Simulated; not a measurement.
```yaml
crystal:
  periodic: [false, false, false]
  atoms:
    - {symbol: Mn, position_ang: [-0.234734, -0.001440, -0.239178]}
    - {symbol: N, position_ang: [-0.380003, -0.068150, 1.598421]}
    - {symbol: C, position_ang: [0.088966, 0.146952, 2.705555]}
    - {symbol: S, position_ang: [0.632684, 0.392166, 4.173529]}
    - {symbol: O, position_ang: [-0.341992, 0.038780, -2.326842]}
    - {symbol: H, position_ang: [0.576478, 0.098076, -2.666871]}
    - {symbol: H, position_ang: [-0.800390, 0.829326, -2.681650]}
    - {symbol: N, position_ang: [1.604259, 0.106331, -0.374134]}
    - {symbol: C, position_ang: [2.701349, -0.103782, 0.121090]}
    - {symbol: S, position_ang: [4.157440, -0.339488, 0.699054]}
    - {symbol: O, position_ang: [-2.320545, -0.087468, -0.366451]}
    - {symbol: H, position_ang: [-2.672413, -0.129117, 0.548340]}
    - {symbol: H, position_ang: [-2.655547, -0.894943, -0.809613]}
    - {symbol: O, position_ang: [-0.331824, 2.008640, -0.285868]}
    - {symbol: H, position_ang: [0.600920, 2.319325, -0.272916]}
    - {symbol: H, position_ang: [-0.744476, 2.396587, 0.515209]}
    - {symbol: O, position_ang: [-0.233861, -2.013181, -0.293561]}
    - {symbol: H, position_ang: [-0.227399, -2.307859, 0.644327]}
    - {symbol: H, position_ang: [0.581078, -2.390776, -0.688429]}
basis:
  gaussian: {orbitals: 6-31G}
total_charge: 2
magnetization: {spin_polarized: true, initial_magnetization: 1}
hamiltonian: {xc: {name: wB97}}
output: {forces: true}
```

```sh
$ dft run in.yaml --threads 2 --pin off --events-out ev --progress --plain --max-ram 22528MiB --backend cuda --devices 0, --max-vram 18GiB
```

It prints (some lines left out):

```
Functional definition: wB97
2107 factors; their error is unknown
680 factors; integrals over basis functions are off by at most 1.2e-5 eV
mean field evaluation 1: about -66123.6473 eV, gradient 2.5e2 eV
mean field evaluation 2: about -62129.3804 eV, gradient 5.8e2 eV
mean field evaluation 4: about -66247.3023 eV, gradient 1.4e2 eV
mean field evaluation 8: about -66333.8207 eV, gradient 8.6e0 eV
mean field evaluation 16: about -66334.9774 eV, gradient 3.8e-1 eV
mean field evaluation 32: about -66335.0387 eV, gradient 1.8e-1 eV
mean field evaluation 64: about -66328.9057 eV, gradient 2.1e1 eV
mean field evaluation 96: about -66195.5490 eV, gradient 1.5e2 eV
mean field evaluation 128: about -66328.9159 eV, gradient 2.2e1 eV
mean field evaluation 160: about -66330.9339 eV, gradient 3.0e0 eV
mean field evaluation 192: about -66334.8089 eV, gradient 6.8e0 eV
mean field evaluation 224: about -66332.2238 eV, gradient 6.8e0 eV
mean field evaluation 256: about -66335.3981 eV, gradient 7.3e-1 eV
mean field -66335.48894280 eV, -2437.7842548384 hartree, gradient 2.8e-6 eV, S^2 1.805087; 15 other end points of the search recorded, 0 dependent functions left out
reference -66335.48892197 eV, -2437.7842540731 hartree; 61, 60 occupied and 82, 83 virtual orbitals, 2107 factors
Total energy: -66335.48892197 eV, -2437.7842540731 hartree
Atom 0 at    -0.234734    -0.001440    -0.239178 Å, force    -3.049190     0.060239    -0.346081 eV/Å
Atom 1 at    -0.380003    -0.068150     1.598421 Å, force     0.464096     0.067414    -1.031432 eV/Å
Atom 2 at     0.088966     0.146952     2.705555 Å, force    -0.260313    -0.105597    -0.075830 eV/Å
Atom 3 at     0.632684     0.392166     4.173529 Å, force     0.164888     0.072362     0.376790 eV/Å
Atom 4 at    -0.341992     0.038780    -2.326842 Å, force     1.055106     1.046545     0.958380 eV/Å
Atom 5 at     0.576478     0.098076    -2.666871 Å, force    -0.133166    -0.549218    -0.435750 eV/Å
Atom 6 at    -0.800390     0.829326    -2.681650 Å, force    -0.692548    -0.285052    -0.089393 eV/Å
Atom 7 at     1.604259     0.106331    -0.374134 Å, force     3.200512    -0.664771     1.334615 eV/Å
Atom 8 at     2.701349    -0.103782     0.121090 Å, force    -4.118413     0.907279    -2.050210 eV/Å
Atom 9 at     4.157440    -0.339488     0.699054 Å, force     2.460327    -0.361713     0.954631 eV/Å
Atom 10 at    -2.320545    -0.087468    -0.366451 Å, force     0.912484    -0.956740     0.719285 eV/Å
Atom 11 at    -2.672413    -0.129117     0.548340 Å, force    -0.204845     0.567752    -0.007403 eV/Å
Atom 12 at    -2.655547    -0.894943    -0.809613 Å, force    -0.063880     0.248873    -0.563553 eV/Å
Atom 13 at    -0.331824     2.008640    -0.285868 Å, force     1.158616    -0.570083     1.061857 eV/Å
Atom 14 at     0.600920     2.319325    -0.272916 Å, force    -0.276893     0.527055    -0.542572 eV/Å
Atom 15 at    -0.744476     2.396587     0.515209 Å, force    -0.716457     0.184694    -0.385561 eV/Å
Atom 16 at    -0.233861    -2.013181    -0.293561 Å, force     1.347852     0.480092     0.715599 eV/Å
Atom 17 at    -0.227399    -2.307859     0.644327 Å, force    -0.719001    -0.281773    -0.011063 eV/Å
Atom 18 at     0.581078    -2.390776    -0.688429 Å, force    -0.529174    -0.387359    -0.582309 eV/Å
Dipole moment:     0.373940    -0.093831    -1.248082 e Å
```

Hardware: 2 threads of AMD EPYC 7R13 on a shared host and a share (18 GiB) of an NVIDIA H100 80GB HBM3. Wall time 27 s, peak host memory 1.2 GiB.

The 6-31G sets use Cartesian d functions. The charge 2 doublet is spin-contaminated (final ⟨S²⟩ up to 1.81, 0.75 for a pure state).

The dipole of an ion depends on the origin.
